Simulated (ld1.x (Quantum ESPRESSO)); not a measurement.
The numbers below are computed, except where a source is named.
**Pseudopotentials across the periodic table**

Generated with ld1.x 7.5 (TM, RRKJ, ultrasoft, PAW), atompaw 4.2 or ONCVPSP 4.0.1. The cutoff is in Ry: for ld1.x and atompaw files where the sum of valence levels is converged to 10 mRy in a Bessel basis, for ONCV files where the hardest occupied wave has 1 mHa per electron of residual kinetic energy. The error is the largest all-electron minus pseudo excitation energy over each file’s own test configurations (ionisations up to +4, promotions, holes and added fractions of an electron), all of which were solved. The labels leave out finer settings (local radius, basis sizes, second energies), which also bear on the numbers. Spin-polarised tests are not counted. The rows are a selection from randomly drawn settings: files with unsolved tests, undetermined cutoffs or missed reference levels are left out.

A true bound ghost makes a file unfit for plane-wave use even where its test errors are small: the radial tests pick states by their node count and pass the ghost by.

| element | potential | cutoff (Ry) | largest error (meV) | bound ghosts |
| --- | --- | --- | --- | --- |
| Ne | RRKJ, LDA (PZ), scalar-relativistic, rc 0.75/0.95 (sp), local s, core correction yes, reference 2s2 2p4.5 | 180 | +569 | none |
| Ti | TM semilocal, LDA (PZ), scalar-relativistic, rc 1.10/1.55/2.25 (spd), local p, core correction no, reference 3s2 3p6 3d2 4s0 4p0 | 110 | +358 | none |
| Sn | TM, PBE, fully relativistic, rc 1.80/2.75 (sp), local smoothed, core correction no, reference 5s1 5p3 | 12 | +41 | none |
| I | ultrasoft, PBE, scalar-relativistic, rc 1.95/2.35/2.15 (spd), local smoothed, core correction yes, reference 5s2 5p5 | 10 | -297 | d |
| Hf | PAW, PBE, scalar-relativistic, rc 1.70/2.05/2.50 (spd), local smoothed, core correction yes, reference 5s2 5p6 5d2 6s1.5 6p0.5 | 25 | -11 | d |
| Re | TM, PBEsol, scalar-relativistic, rc 2.50/2.88/2.60/2.90 (spdf), local p, core correction yes, reference 5d6 6s1 6p0 | 30 | -583 | none |
| Np | TM semilocal, Wu–Cohen, scalar-relativistic, rc 3.10/1.80/3.35/1.80 (spdf), local f, core correction no, reference 5f4 6p6 6d1 7s2 7p0 | 90 | -87 | none |

Q: Fill in the row for Ta: ultrasoft, PW91, scalar-relativistic, rc 3.35/3.55/2.90 (spd), local smoothed, core correction no, reference 5d3 6s1 6p0.

A: cutoff 12 Ry, largest error -240 meV, bound ghosts: none.

Q: Fill in the row for V: PAW, BLYP, scalar-relativistic, rc 1.40/1.65/2.15 (spd), local smoothed, core correction yes, reference 3s2 3p6 3d3 4s2 4p0.

A: cutoff 35 Ry, largest error -6.2 meV, bound ghosts: none.

Q: Fill in the row for Re: TM, PBE, scalar-relativistic, rc 1.50/1.40/1.35 (spd), local s, core correction yes, reference 5s2 5p6 5d5 6s0 6p0.

A: cutoff 90 Ry, largest error +3115 meV, bound ghosts: none.

Timing: 10 timed runs behind this took 0.96 to 5.7 s of wall time each (median 2.4 s), on one thread (processor not recorded).
